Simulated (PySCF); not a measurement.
C₆H₄N₂OSe. Atoms are numbered in the order given.

```xyz
14

C      1.6307     2.1832     0.0000
C      0.3505     2.6740     0.0000
Se    -0.9266     1.3126     0.0000
C      0.5170     0.1029     0.0000
C      0.3272    -1.3259     0.0000
N      1.2265    -2.2692     0.0000
N      0.5387    -3.4710     0.0000
C     -0.7175    -3.1752     0.0000
O     -0.9380    -1.8362     0.0000
C      1.7267     0.7609     0.0000
H      2.5075     2.8335     0.0000
H      0.0438     3.7192     0.0000
H     -1.5770    -3.8409     0.0000
H      2.6697     0.2122     0.0000
```

Geometry: B3LYP-D3(BJ)/def2-SVP. This is a generated structure with no PubChem entry under its InChIKey; it may be hypothetical. The values are those of a single conformer.

These are PBE/def2-SVP (PySCF) values and carry that method's errors.

Atomic charges (e):

| atom | IAO | Löwdin | meta-Löwdin | Mulliken |
|---|---|---|---|---|
| C1 | -0.16 | -0.06 | -0.12 | 0.03 |
| C2 | -0.31 | -0.16 | -0.24 | -0.13 |
| Se3 | 0.40 | 0.41 | 0.32 | 0.23 |
| C4 | -0.19 | -0.19 | -0.15 | -0.17 |
| C5 | 0.26 | 0.00 | 0.25 | 0.12 |
| N6 | -0.21 | -0.09 | -0.20 | -0.11 |
| N7 | -0.18 | -0.07 | -0.17 | -0.09 |
| C8 | 0.11 | 0.03 | 0.13 | 0.15 |
| O9 | -0.23 | 0.01 | -0.23 | -0.17 |
| C10 | -0.15 | -0.03 | -0.11 | 0.01 |
| H11 | 0.16 | 0.04 | 0.12 | 0.01 |
| H12 | 0.17 | 0.03 | 0.13 | 0.05 |
| H13 | 0.18 | 0.03 | 0.14 | 0.04 |
| H14 | 0.17 | 0.05 | 0.13 | 0.02 |

Computed Mayer and Wiberg (Löwdin basis) orders of the bonds:
```
bond     Mayer  Wiberg
-------  -----  ------
C1–C2     1.54    1.64
C2–Se3    1.16    1.32
Se3–C4    1.11    1.23
C4–C5     1.11    1.18
C5–N6     1.70    1.79
N6–N7     1.16    1.35
N7–C8     1.74    1.92
C5–O9     1.17    1.27
C8–O9     1.12    1.31
C1–C10    1.25    1.32
C4–C10    1.52    1.54
C1–H11    0.98    0.93
C2–H12    0.96    0.96
C8–H13    0.98    0.96
C10–H14   0.99    0.92
```
